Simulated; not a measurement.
Reactions of C$_{2}$H$_{4}$ClFSi, SMILES `FC(Cl)=C[SiH3]`.

Program: an electronic-structure code. Geometries: PBE0-D4/def2-TZVP. ΔE: electronic, gas phase. CCSD(T)/CBS adds triple-zeta CCSD(T) − MP2 to the extrapolated MP2 energy (def2 sets, frozen cores). This one scheme is used for every species, atoms too. Double bonds are as drawn, so ΔE can hold a change between cis and trans. Open shells (•) are unrestricted, without spin–orbit coupling. Spin–orbit coupling would lower the free atoms: a little for C, Cl, F, Si. For As outer-core shells are correlated without core-valence functions, so the limit isn't a true one: a few kJ/mol of doubt a bond, and 10 to 20 or more in all where bonds break to atoms. Scalar relativity is left out up to krypton. Each species was taken in one conformer, which may not be the lowest.

(1) Order these by ΔE at CCSD(T)/CBS, lowest first. (Best estimate.)
A. `F/C(Cl)=C\[SiH3]` + `O=C(O)O` → `O=C(O)O[SiH3]` + `C=C(F)Cl`
B. `F/C(Cl)=C\[SiH3]` → 2 C• + Cl• + F• + 4 H• + Si•
C. `F/C(Cl)=C\[SiH3]` + `CO[SiH](C)O` → `CO[SiH](C)[SiH3]` + `O/C=C(/F)Cl`
D. `F/C(Cl)=C\[SiH3]` + `F[Si]1(F)[CH2][AlH]1` → `F[Si]1([SiH3])[CH2][AlH]1` + `F/C=C(\F)Cl`
E. `F/C(Cl)=C\[SiH3]` + H₂ → `[SiH3]/C=C/Cl` + H–F
F. `F/C(Cl)=C\[SiH3]` → `F[Si@H]1C[C@@H]1Cl`
G. `F/C(Cl)=C\[SiH3]` → `F[C@H]1[SiH2][C@@H]1Cl`
H. `F/C(Cl)=C\[SiH3]` + `CO[AsH2]` → `CO[AsH][SiH3]` + `C=C(F)Cl`

Largest T1 diagnostic: 0.014, for `O=C(O)O`.

## Answers

(1) F (-35.7 kcal/mol), E (-24.4 kcal/mol), A (-18.0 kcal/mol), H (-2.3 kcal/mol), G (+19.5 kcal/mol), C (+50.0 kcal/mol), D (+60.9 kcal/mol), B (+762.7 kcal/mol).

Wall-clock times of runs on species here (2 to 15 atoms): PBE0-D4/def2-TZVP relaxation (17 runs), 0.15 s to 3 min each on 2 to 4 threads, plus one NVIDIA H100 GPU for 2 of the runs; PBE0-D4/def2-TZVP vibrational analysis (12 runs), 0.15 s to 13 min each on 2 to 4 threads. They ran on various AMD EPYC, Arm Neoverse and Intel Xeon processors (where recorded). Some hosts and some GPUs were shared, and the program was a development build.
